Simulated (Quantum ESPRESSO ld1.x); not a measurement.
All-electron atom: the polonium ion Po30+ in [Kr] 4d10 4f8. All-electron calculation, Dirac Kohn-Sham, BLYP, spin-unpolarised, spherical densities, point nucleus; open shells are shared between the two j in proportion to 2j + 1. Program: ld1.x of Quantum ESPRESSO 7.5.

X-ray form factor f0, the Fourier transform of the density (f0(0) = 54):

sin(theta)/lambda (1/angstrom),f0 (electrons)
0.05,53.910
0.1,53.643
0.15,53.201
0.2,52.591
0.25,51.824
0.3,50.909
0.4,48.690
0.5,46.056
0.6,43.139
0.8,36.981
1,31.129
1.25,25.088
1.5,20.740
2,15.863

Run time: the calculation behind this took 2 s of wall time on one thread (processor not recorded).
